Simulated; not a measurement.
Reactions of `C=[CH][Al]([F])[F]`.

Isolated molecules relaxed with PBE0-D4/def2-TZVP; ΔE leaves out vibrations. CCSD(T)/CBS is the MP2 limit (def2-TZVPP, def2-QZVPP) plus CCSD(T) − MP2 in def2-TZVPP, frozen cores. This one scheme is used for every species, atoms too. DFT in def2-TZVPP. No spin–orbit coupling; open shells (•) take unrestricted orbitals. Spin–orbit coupling would lower the free atoms: a little for Al, C, F. Elements past krypton have def2 core potentials. Bonds to Se, Sn are less sure, by a few kJ/mol each and by 10 to 20 or more in all where they break to atoms, as the def2 sets lack core-valence functions. Scalar relativity is left out up to krypton. One conformer a species, not always the lowest.

```json
{"reaction": "`C=[CH][Al]([F])[F]` + CH₃OH → `C[O][Al]([F])[F]` + `C=C`", "PBE-D4 (kcal/mol)": "-24.5", "ωB97M-V (kcal/mol)": "-26.6", "r2SCAN-D4 (kcal/mol)": "-27.3", "CCSD(T)/CBS(def2) (kcal/mol)": "-27.3"}
{"reaction": "`C=[CH][Al]([F])[F]` → Al• + 2 C• + 2 F• + 3 H•", "PBE-D4 (kcal/mol)": "823.3", "ωB97M-V (kcal/mol)": "809.5", "r2SCAN-D4 (kcal/mol)": "811.6", "CCSD(T)/CBS(def2) (kcal/mol)": "812.2"}
{"reaction": "`C=[CH][Al]([F])[F]` + CH₃SH → `C[S][Al]([F])[F]` + `C=C`", "PBE-D4 (kcal/mol)": "-21.2", "ωB97M-V (kcal/mol)": "-20.8", "r2SCAN-D4 (kcal/mol)": "-22.1", "CCSD(T)/CBS(def2) (kcal/mol)": "-21.7"}
{"reaction": "`C=[CH][Al]([F])[F]` + H₂Se → `[F][Al]([F])[SeH]` + `C=C`", "PBE-D4 (kcal/mol)": "-23.9", "ωB97M-V (kcal/mol)": "-23.7", "r2SCAN-D4 (kcal/mol)": "-24.8", "CCSD(T)/CBS(def2) (kcal/mol)": "-25.1"}
{"reaction": "`C=[CH][Al]([F])[F]` + `CCO` → `CC[O][Al]([F])[F]` + `C=C`", "PBE-D4 (kcal/mol)": "-24.8", "ωB97M-V (kcal/mol)": "-26.9", "r2SCAN-D4 (kcal/mol)": "-27.6", "CCSD(T)/CBS(def2) (kcal/mol)": "-27.6"}
{"reaction": "`C=[CH][Al]([F])[F]` + H₂ → `C=[CH][AlH][F]` + H–F", "PBE-D4 (kcal/mol)": "38.7", "ωB97M-V (kcal/mol)": "39.8", "r2SCAN-D4 (kcal/mol)": "41.8", "CCSD(T)/CBS(def2) (kcal/mol)": "40.0"}
{"reaction": "`C=[CH][Al]([F])[F]` + `N[SiH2][AlH2]` → `C=CN[SiH2][AlH2]` + `[F][AlH][F]`", "PBE-D4 (kcal/mol)": "-8.0", "ωB97M-V (kcal/mol)": "-4.4", "r2SCAN-D4 (kcal/mol)": "-6.7", "CCSD(T)/CBS(def2) (kcal/mol)": "-1.6"}
{"reaction": "`C=[CH][Al]([F])[F]` + `C[SiH2][SnH2][F]` → `C[SiH2][Al]([F])[F]` + `C=[CH][SnH2][F]`", "PBE-D4 (kcal/mol)": "10.3", "ωB97M-V (kcal/mol)": "12.0", "r2SCAN-D4 (kcal/mol)": "11.9", "CCSD(T)/CBS(def2) (kcal/mol)": "10.6"}
{"reaction": "`C=[CH][Al]([F])[F]` + `O=CN[SiH3]` → `C=CN([SiH3])C=O` + `[F][AlH][F]`", "PBE-D4 (kcal/mol)": "10.9", "ωB97M-V (kcal/mol)": "13.2", "r2SCAN-D4 (kcal/mol)": "12.3", "CCSD(T)/CBS(def2) (kcal/mol)": "13.1"}
{"reaction": "`C=[CH][Al]([F])[F]` + SiH₄ → `C=[CH][Al]([F])[SiH3]` + H–F", "PBE-D4 (kcal/mol)": "38.3", "ωB97M-V (kcal/mol)": "44.7", "r2SCAN-D4 (kcal/mol)": "43.6", "CCSD(T)/CBS(def2) (kcal/mol)": "43.1"}
```

Largest T1 diagnostic: 0.018, for Al•.

Wall-clock times of runs on species here (2 to 13 atoms): PBE-D4/def2-TZVPP single point (23 runs), 0.1 to 6 s each on 2 to 4 threads; r2SCAN-D4/def2-TZVPP single point (23 runs), 0.2 to 12 s each on 2 to 4 threads; wB97M-V/def2-TZVPP single point (23 runs), 0.15 to 27 s each on 2 to 4 threads; CCSD(T)/def2-QZVPP single point (8 runs), 0.15 to 87 s each on 2 to 4 threads, plus one NVIDIA H100 GPU for 2 of the runs; MP2/def2-QZVPP single point (15 runs), 4.3 to 42 s each on 2 to 4 threads; PBE0-D4/def2-TZVP vibrational analysis (18 runs), 0.15 s to 4.4 min each on 2 to 4 threads. They ran on various AMD EPYC, Arm Neoverse and Intel Xeon processors (where recorded). Some hosts and some GPUs were shared with other jobs. The program was a development build.
